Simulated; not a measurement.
Reactions of GaH6NOSi, SMILES `[NH2][GaH][O][SiH3]`.

Gas-phase electronic energies from the program, PBE0-D4/def2-TZVP geometries. CCSD(T)/CBS adds triple-zeta CCSD(T) − MP2 to the extrapolated MP2 energy (def2 sets, frozen cores). This one scheme is used for every species, atoms too. Functionals use def2-TZVPP. No spin–orbit coupling; open shells (•) take unrestricted orbitals. Elements past krypton have def2 core potentials. Bonds to Br, Ga, In, Sc are less sure, by a few kJ/mol each and by 10 to 20 or more in all where they break to atoms, as the def2 sets lack core-valence functions. Scalar relativity is left out up to krypton. One conformer a species, not always the lowest.

```json
{"reaction": "`[NH2][GaH][O][SiH3]` + `O[SiH2]O` → `[NH2][GaH][O][SiH2]O` + `O[SiH3]`", "B2PLYP (kJ/mol)": "-1", "PBE0-D4 (kJ/mol)": "-3"}
{"reaction": "`[NH2][GaH][O][SiH3]` → `[NH2][Ga][O][SiH3]`• + H•", "B2PLYP (kJ/mol)": "352", "PBE0-D4 (kJ/mol)": "345"}
{"reaction": "`[NH2][GaH][O][SiH3]` + `C[O][In]([OH])[OH]` → `C[O][In]([OH])[O][SiH3]` + `[NH2][GaH][OH]`", "B2PLYP (kJ/mol)": "7", "PBE0-D4 (kJ/mol)": "5"}
{"reaction": "`[NH2][GaH][O][SiH3]` + H–F → `[F][GaH][O][SiH3]` + NH₃", "B2PLYP (kJ/mol)": "-53", "PBE0-D4 (kJ/mol)": "-46"}
{"reaction": "`[NH2][GaH][O][SiH3]` + PH₃ → `[SiH3]P` + `[NH2][GaH][OH]`", "B2PLYP (kJ/mol)": "91", "PBE0-D4 (kJ/mol)": "73"}
{"reaction": "`[NH2][GaH][O][SiH3]` + HBr → `[SiH3][O][GaH][Br]` + NH₃", "B2PLYP (kJ/mol)": "-88", "PBE0-D4 (kJ/mol)": "-94"}
{"reaction": "`[NH2][GaH][O][SiH3]` + `[OH][Sc]([F])[F]` → `[F][Sc]([F])[O][SiH3]` + `[NH2][GaH][OH]`", "B2PLYP (kJ/mol)": "-3", "PBE0-D4 (kJ/mol)": "-2"}
{"reaction": "`[NH2][GaH][O][SiH3]` + `OB(O[SiH3])O[SiH3]` → `[SiH3]OB(O[SiH3])O[SiH3]` + `[NH2][GaH][OH]`", "B2PLYP (kJ/mol)": "4", "PBE0-D4 (kJ/mol)": "6"}
{"reaction": "`[NH2][GaH][O][SiH3]` + `[CH3]`• → `[NH2][Ga][O][SiH3]`• + CH₄", "B2PLYP (kJ/mol)": "-112", "PBE0-D4 (kJ/mol)": "-114"}
{"reaction": "`[NH2][GaH][O][SiH3]` + `OB(O)F` → `OB(F)O[SiH3]` + `[NH2][GaH][OH]`", "B2PLYP (kJ/mol)": "18", "PBE0-D4 (kJ/mol)": "19"}
```

Problem. Give the CCSD(T)/CBS values in the same order. (Estimate.)

Solution. The calculation gave: -3, 371, 2, -40, 85, -87, -6, 2, -101, 17 kJ/mol.

Largest T1 diagnostic: 0.017, for `C[O][In]([OH])[OH]`.

Wall times of runs on species here (2 to 16 atoms): PBE0-D4/def2-TZVPP single point (23 runs), 0.15 to 12 s each on 2 to 4 threads, plus one NVIDIA H100 GPU for 2 of the runs; CCSD(T)/def2-TZVPP single point (23 runs), 0.25 s to 6.2 min each on 2 to 4 threads, plus one NVIDIA H100 GPU for 5 of the runs; PBE0-D4/def2-TZVP relaxation (23 runs), 0.76 s to 2.8 min each on 2 to 4 threads, plus one NVIDIA H100 GPU for 5 of the runs; PBE0-D4/def2-TZVP vibrational analysis (19 runs), 1.2 s to 4.2 min each on 2 to 4 threads, plus one NVIDIA H100 GPU for 2 of the runs. They ran on various AMD EPYC and Arm Neoverse processors (where recorded). Some hosts and some GPUs were shared with other jobs. The program was a development build.
